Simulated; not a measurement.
Results of a calculation; reference values are marked as such.
Problem. Valence configurations of Ac I (all share [Rn]). Level of theory: Dirac Kohn-Sham, PBE, spin-unpolarised, spherical densities, finite nucleus; open shells fill j = l - 1/2 first; Fermi nuclear charge, rms radius 5.6697 fm (a radial shooting solver on a logarithmic mesh with Libxc functionals). Order these by energy: 7s2 7p1; 5f2 7s1; 6d1 7s1 7p1; 6d1 7s1.5 7p0.5; 6d1 7s2; 5f1 6d1 7s1; 6d0.5 7s2 7p0.5; 6d3.

Solution. From the lowest, in eV above it: 6d1 7s2 0.000; 6d0.5 7s2 7p0.5 0.510; 7s2 7p1 1.171; 6d1 7s1.5 7p0.5 1.191; 6d1 7s1 7p1 2.404; 6d3 3.234; 5f1 6d1 7s1 4.250; 5f2 7s1 7.386. NIST lists [Rn] 6d1 7s2 as the ground configuration; this level of theory agrees among the configurations tried. The energies are those of spherical spin-averaged densities, not of single terms. No valid solution was reached for [Rn] 5f1 7s2; [Rn] 5f0.5 6d1 7s1.5.

Timing: 10 timed runs behind this (2 unconverged or failed) lasted 0.24 to 2.5 s of wall time each (median 0.27 s), on one thread (processor not recorded).
